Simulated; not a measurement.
Reactions of C2H6OSn (`[CH3][SnH2][CH]=O`).

Computed with an electronic-structure code on PBE0-D4/def2-TZVP structures; ΔE is electronic, products minus reactants. CBS: MP2 limit from def2 TZ/QZ plus the TZ coupled-cluster correction, frozen cores. This one scheme is used for every species. def2 core potentials past Kr. For Ge, Mg, Sn outer-core shells are correlated without core-valence functions, which leaves a few kJ/mol of doubt a bond. Scalar relativity is left out up to krypton. One conformer a species, not always the lowest.

```json
{"reaction": "`[CH3][SnH2][CH]=O` + `C[O][Ge][OH]` → `C[O][Ge][O]C` + `O=[CH][SnH3]`", "CCSD/CBS(def2) (kJ/mol)": "91", "CCSD(T)/CBS(def2) (kJ/mol)": "92"}
{"reaction": "`[CH3][SnH2][CH]=O` + NH₃ → `NC=O` + `[CH3][SnH3]`", "CCSD/CBS(def2) (kJ/mol)": "-60", "CCSD(T)/CBS(def2) (kJ/mol)": "-58"}
{"reaction": "`[CH3][SnH2][CH]=O` + `NCF` → `O=CNCF` + `[CH3][SnH3]`", "CCSD/CBS(def2) (kJ/mol)": "-57", "CCSD(T)/CBS(def2) (kJ/mol)": "-57"}
{"reaction": "`[CH3][SnH2][CH]=O` + `[OH][Mg][SH]` → `C[S][Mg][OH]` + `O=[CH][SnH3]`", "CCSD/CBS(def2) (kJ/mol)": "68", "CCSD(T)/CBS(def2) (kJ/mol)": "68"}
{"reaction": "`[CH3][SnH2][CH]=O` + H–F → `[CH3][SnH2][F]` + `C=O`", "CCSD/CBS(def2) (kJ/mol)": "-88", "CCSD(T)/CBS(def2) (kJ/mol)": "-84"}
```

Largest T1 diagnostic: 0.016, for `O=[CH][SnH3]`.

Wall times of runs on species here (2 to 11 atoms): PBE0-D4/def2-TZVP relaxation (14 runs), 0.76 s to 2.4 min each; PBE0-D4/def2-TZVP vibrational analysis (12 runs), 1.2 s to 2 min each. They ran on 2 to 4 threads of various AMD EPYC and Arm Neoverse processors (where recorded). Some hosts were shared with other jobs. The program was a development build.
